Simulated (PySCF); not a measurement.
## ¹⁵N chemical shifts

Gas phase, fast rotation and ring inversion assumed for equivalent nuclei, one computed conformer, non-relativistic Hamiltonian. σ from GIAO-PBE0/pcSseg-1; geometry from GFN2-xTB; PySCF.

Shieldings were converted by a linear fit to measured shifts: ¹⁵N (scatter 6.3 ppm rms vs CH3NO2, solution or neat liquid). A few per cent of atoms miss by over 2 rms, more outside the fitted compound classes.

Task: Give the ¹⁵N shifts of `Cc1cnnnc1C`, `N#Cc1cc(F)pcn1`, `C=Cc1cnn(C)n1`, `CC(C)C[Si@@H](Cl)CC#N`.

Result: 
```
                                            compound                             environment  δ (ppm)
     [CH3:1][c:2]1[cH:3][n:4][n:5][n:6][c:7]1[CH3:8]         N5: pyridine-type ring nitrogen     89.7
     [CH3:1][c:2]1[cH:3][n:4][n:5][n:6][c:7]1[CH3:8]         N4: pyridine-type ring nitrogen      5.0
     [CH3:1][c:2]1[cH:3][n:4][n:5][n:6][c:7]1[CH3:8]         N6: pyridine-type ring nitrogen      2.1
[N:1]#[C:2][c:3]1[cH:4][c:5]([F:6])[p:7][cH:8][n:9]1         N9: pyridine-type ring nitrogen    -50.3
[N:1]#[C:2][c:3]1[cH:4][c:5]([F:6])[p:7][cH:8][n:9]1                    N1: nitrile nitrogen    -96.6
 [CH2:1]=[CH:2][c:3]1[cH:4][n:5][n:6]([CH3:7])[n:8]1  N5: pyridine-type nitrogen of an azole    -58.4
 [CH2:1]=[CH:2][c:3]1[cH:4][n:5][n:6]([CH3:7])[n:8]1  N8: pyridine-type nitrogen of an azole    -65.2
 [CH2:1]=[CH:2][c:3]1[cH:4][n:5][n:6]([CH3:7])[n:8]1          N6: pyrrole-type ring nitrogen   -146.5
                               CC(C)C[Si@@H](Cl)CC#N                        nitrile nitrogen   -120.0
```

Time and hardware: 4 timed runs behind this (PBE0/pcSseg-1 NMR shielding; inputs of 11 to 21 atoms) took 50 to 58 s of wall time each, on one thread of Arm Neoverse V1 (where recorded). Some hosts were shared with other jobs, which can slow a run.
